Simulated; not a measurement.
`FCBCl` + `C[CH2][Mg][OH]` → `OB(Cl)CF` + `C[CH2][MgH]`  (redistribution)

Gas-phase electronic energies from the program, PBE0-D4/def2-TZVP geometries. CCSD(T)/CBS is the MP2 limit (def2-TZVPP, def2-QZVPP) plus CCSD(T) − MP2 in def2-TZVPP, frozen cores. DFT in def2-TZVPP. For Mg outer-core shells are correlated without core-valence functions, which leaves a few kJ/mol of doubt a bond. Each species was taken in one conformer, which may not be the lowest.

`FCBCl`:

```xyz
7

F     0.595    1.506   -0.641
C    -0.323    0.600   -0.154
B     0.243   -0.796    0.238
Cl    1.921   -1.187    0.072
H    -0.822    1.041    0.723
H    -1.117    0.465   -0.905
H    -0.498   -1.629    0.666
```

`C[CH2][Mg][OH]`:

Cartesian coordinates in Å:
```
C -0.035 1.579 0.225
C 0.377 0.406 -0.668
Mg -0.094 -1.509 0.025
O -0.490 -3.129 0.604
H 0.432 1.526 1.213
H 0.245 2.549 -0.203
H -1.116 1.610 0.390
H -0.074 0.522 -1.661
H 1.460 0.439 -0.845
H -0.705 -3.994 0.922
```

`OB(Cl)CF`:

Cartesian coordinates in Å:
```
O -1.162 -1.118 -0.638
B -0.092 -0.743 0.092
Cl 0.743 -1.984 0.997
C 0.393 0.761 0.132
F 1.502 0.978 0.920
H -1.588 -0.402 -1.119
H -0.419 1.403 0.501
H 0.625 1.104 -0.886
```

`C[CH2][MgH]`:

Cartesian coordinates in Å:
```
C -1.135 0.159 0.284
C 0.062 -0.472 -0.433
Mg 1.952 0.311 0.038
H -1.062 0.059 1.372
H -2.090 -0.294 -0.007
H -1.222 1.230 0.075
H -0.079 -0.392 -1.519
H 0.080 -1.551 -0.234
H 3.492 0.951 0.424
```

```
             level  ΔE (kJ/mol)
           r2SCANh         -5.6
       HF/def2-SVP        -11.0
SCS-MP2/def2-QZVPP          9.2
      HF/CBS(def2)         -5.2
```

(1) What does CCSD(T)/CBS give? (Estimate.)

(2) What do rigid-rotor, harmonic-oscillator terms from PBE0-D4/def2-TZVP frequencies (298.15 K, 1 bar) make of the CCSD(T)/CBS value? (Estimate.)

Largest T1 diagnostic among the species: 0.012.

Answers

(1) Computed: +5.8 kJ/mol. The listed levels differ from it by -11.4, -16.8, 3.4, -11.0 kJ/mol.

(2) Computed: ΔZPE = -0.5 kJ/mol, ΔH = +2.4 kJ/mol, ΔS = -28 J/(mol·K), ΔG = +10.8 kJ/mol.

Leaving LDA and LC-ωPBE aside and taking each functional with its dispersion term where it has one, the values, not all of them listed here, spread over 32.4 kJ/mol, from B97M-V to B2PLYP. LDA lies −14.0 kJ/mol from PBE without D4. The D4 term adds −4.4 kJ/mol with B3LYP and −2.3 kJ/mol with PBE0; it sums over pairs of atoms, weighted by their polarisabilities, and B3LYP, whose exchange is more repulsive, gets the larger term. At CCSD(T), def2-SVP lies −19.6 kJ/mol from the extrapolated value and def2-TZVPP −11.4 kJ/mol.

B3LYP here is the variant with VWN-RPA as its local correlation; programs differ in this.

CCSD(T)/CBS has its own doubt, a few kJ/mol and more with outer-core shells, so smaller differences from it don't rank the levels.

Wall times of runs on species here (7 to 10 atoms): LC-wPBE/def2-TZVPP single point (4 runs), 1.7 to 2.6 s each on 2 to 4 threads; CCSD(T)/def2-SVP single point (4 runs), 1.7 to 4.1 s each on 2 to 4 threads; CCSD(T)/def2-QZVPP single point, 7 s on one NVIDIA H100 GPU, with 2 threads; MP2/def2-QZVPP single point (3 runs), 11 to 19 s each on 2 to 4 threads; PBE0-D4/def2-TZVP relaxation (4 runs), 13 to 34 s each on 2 to 4 threads; PBE0-D4/def2-TZVP vibrational analysis (4 runs), 59 s to 2 min each on 2 to 4 threads. They ran on various AMD EPYC and Arm Neoverse processors. The hosts and some GPUs were shared, so the times are rough. The program was a development build.
